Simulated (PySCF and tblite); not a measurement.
Computed ¹H and ¹³C shifts (ppm) of 4 molecules with 7 carbons each, averaged over conformers at 298.15 K: GIAO PBE0/pcSseg-1 on GFN2-xTB geometries, unscaled, against TMS (¹H), TMS (¹³C) at the same level; H on other atoms than carbon is left out (PySCF, tblite).

P. ¹H: 1.36 (4H), 1.33 (2H), 1.28 (4H), 1.02 (6H) ¹³C: 36.3 (2C), 33.4 (1C), 27.3 (2C), 16.5 (2C)
Q. ¹H: 2.05 (1H), 1.89 (1H), 1.88 (1H), 1.79 (1H), 1.74 (1H), 1.72 (1H), 1.50 (1H), 1.49 (1H), 0.86 (1H), 0.49 (1H), 0.29 (1H) ¹³C: 42.1 (1C), 39.0 (1C), 32.2 (1C), 31.9 (1C), 24.5 (1C), 24.1 (1C), 14.5 (1C)
R. ¹H: 4.29 (1H), 4.27 (2H), 2.04 (2H), 2.00 (2H), 1.51 (6H) ¹³C: 62.6 (1C), 59.9 (2C), 50.8 (2C), 27.2 (2C)
S. ¹H: 4.03 (1H), 3.90 (1H), 3.77 (1H), 3.65 (1H), 3.55 (1H), 2.20 (1H), 2.18 (1H), 1.75 (1H), 1.51 (1H), 1.41 (1H), 1.25 (3H) ¹³C: 72.9 (1C), 71.8 (1C), 68.8 (1C), 46.3 (1C), 45.8 (1C), 40.1 (1C), 24.6 (1C)

The molecules:
1. C7H13Cl3, SMILES C[C@H](Cl)C[C@H](Cl)C[C@@H](C)Cl
2. C₇H₁₃ClO, SMILES C[C@H]1CCOCC[C@@H]1Cl
3. C7H14Ge, SMILES [GeH3][C@@H]1CC12CCCC2
4. C7H16, SMILES CCCCCCC

Q: Which spectrum belongs to which molecule?

A: P is 4; Q is 3; R is 1; S is 2.

Assigned:
1. [CH3:1][C@@H:2]([Cl:3])[CH2:4][C@@H:5]([Cl:6])[CH2:7][C@H:8]([CH3:9])[Cl:10]: ¹³C: 62.6 (C5), 59.9 (C2/C8), 50.8 (C4/C7), 27.2 (C1/C9) ppm.
2. [CH3:1][C@H:2]1[CH2:3][CH2:4][O:5][CH2:6][CH2:7][C@@H:8]1[Cl:9]: ¹³C: 72.9 (C4), 71.8 (C8), 68.8 (C6), 46.3 (C2), 45.8 (C7), 40.1 (C3), 24.6 (C1) ppm.
3. [GeH3:1][C@@H:2]1[CH2:3][C:4]12[CH2:5][CH2:6][CH2:7][CH2:8]2: ¹³C: 42.1 (C8), 39.0 (C5), 32.2 (C6), 31.9 (C7), 24.5 (C4), 24.1 (C3), 14.5 (C2) ppm.
4. [CH3:1][CH2:2][CH2:3][CH2:4][CH2:5][CH2:6][CH3:7]: ¹³C: 36.3 (C3/C5), 33.4 (C4), 27.3 (C2/C6), 16.5 (C1/C7) ppm.

Unscaled shifts at such levels can be off by 15 ppm or more for ¹³C and 0.8 ppm for ¹H.

For scale, the study of C[C@H](Cl)C[C@H](Cl)C[C@@H](C)Cl took 17 min on 1 thread of Intel Xeon Platinum 8259CL @ 2.50GHz, on a host shared with other jobs (rough), launched as `OMP_NUM_THREADS=1 python ens_run.py task.json out`.
